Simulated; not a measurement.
Reaction (ligand exchange at a B–C bond): `BC(=C)NCF` + `C[SiH2]N` → `BN[SiH2]C` + `C=CNCF`

Calculated with an electronic-structure code (gas phase, PBE0-D4/def2-TZVP geometries, no zero-point term in ΔE). CBS: MP2 limit from def2 TZ/QZ plus the TZ coupled-cluster correction, frozen cores. This one scheme is used for every species. DFT in def2-TZVPP. Each species was taken in one conformer, which may not be the lowest.

| species | B2PLYP energy (Eh) |
| --- | --- |
| `BC(=C)NCF` | -297.82028 |
| `C[SiH2]N` | -386.43953 |
| `BN[SiH2]C` | -411.89937 |
| `C=CNCF` | -272.40492 |

**Question.** Work out ΔE.

**Answer.** ΔE = (-411.89937) + (-272.40492) − (-297.82028) − (-386.43953) = -0.04448 Eh = -116.8 kJ/mol. CCSD(T)/CBS gives -114.4 kJ/mol.

Largest T1 diagnostic among the species: 0.012.

Wall times of runs on species here: PBE0-D4/def2-TZVP vibrational analysis (3 runs), 96 s to 3.8 min each. They ran on 2 to 4 threads of Arm Neoverse V1 (where recorded). Some shared hosts; development build.
